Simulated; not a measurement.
The numbers below are computed, except where a source is named.
The berkelium ion Bk4+, configuration [Rn] 5f7.

Code: a radial shooting solver on a logarithmic mesh with Libxc functionals. Model: scalar-relativistic Kohn-Sham, BLYP, spin-polarised, spherical densities, finite nucleus; open shells are filled with parallel spins first (spin-orbit coupling, left out, can overturn this in heavy ions); Fermi nuclear charge, rms radius 5.82 fm (estimated from 0.836 A^(1/3) + 0.57 fm).

Energy parts (hartree):
total: -32046.6920
kinetic: 38541.3408
electron-nucleus: -81750.3467
Hartree: 11682.1104
exchange-correlation: -519.7966

Orbitals (lengths in bohr, moments of r in powers of bohr; <r^-3> diverges for s and p1/2; r(max) is where P^2 peaks):
orbital,occ.,eigenvalue (hartree),r(max),<r^4>,<r^-3>,<r>
1s down,1,-4855.118,0.007360,1.471e-07,-,0.01260
1s up,1,-4855.118,0.007360,1.471e-07,-,0.01260
2s up,1,-928.1240,0.04444,0.00001960,-,0.05284
2s down,1,-928.1229,0.04444,0.00001959,-,0.05284
2p up,3,-756.6427,0.03857,0.00001886,59700,0.04999
2p down,3,-756.6416,0.03857,0.00001886,59700,0.04999
3s up,1,-239.5672,0.1262,0.0006891,-,0.1365
3s down,1,-239.5323,0.1262,0.0006890,-,0.1365
3p up,3,-192.5424,0.1303,0.0008568,14790,0.1419
3p down,3,-192.5056,0.1303,0.0008566,14790,0.1419
3d up,5,-154.9166,0.1068,0.0006666,1561,0.1295
3d down,5,-154.8876,0.1068,0.0006663,1562,0.1295
4s up,1,-64.13036,0.2802,0.01354,-,0.2939
4s down,1,-64.10790,0.2803,0.01354,-,0.2939
4p up,3,-48.79491,0.3021,0.01933,4000,0.3188
4p down,3,-48.77621,0.3021,0.01931,3998,0.3188
4d up,5,-34.48180,0.3046,0.02391,389.1,0.3298
4d down,5,-34.46094,0.3047,0.02386,389.0,0.3298
4f up,7,-19.73864,0.2618,0.02530,88.92,0.3214
4f down,7,-19.70529,0.2619,0.02519,88.91,0.3213
5s up,1,-15.89576,0.5745,0.2280,-,0.6015
5s down,1,-15.78705,0.5735,0.2256,-,0.5999
5p up,3,-11.03498,0.6411,0.3806,1004,0.6794
5p down,3,-10.89588,0.6395,0.3766,1014,0.6773
5d up,5,-6.21498,0.7173,0.7336,81.68,0.7861
5d down,5,-6.05267,0.7148,0.7310,82.58,0.7842
6s up,1,-3.62433,1.196,4.868,-,1.291
6s down,1,-3.48507,1.202,5.107,-,1.304
6p up,3,-2.39906,1.423,10.94,178.7,1.569
6p down,3,-2.29857,1.438,11.81,168.6,1.597
5f up,7,-1.80075,0.8817,3.893,10.20,1.105
5f down,0,-1.64318,0.8810,4.503,9.959,1.130

The highest occupied level is 5f up at -49.001 eV. The electron density at the nucleus is 1.055e+07 e/bohr^3 (large components only).

Time and hardware: the run behind this needed 0.33 s of wall time on one thread (processor not recorded).
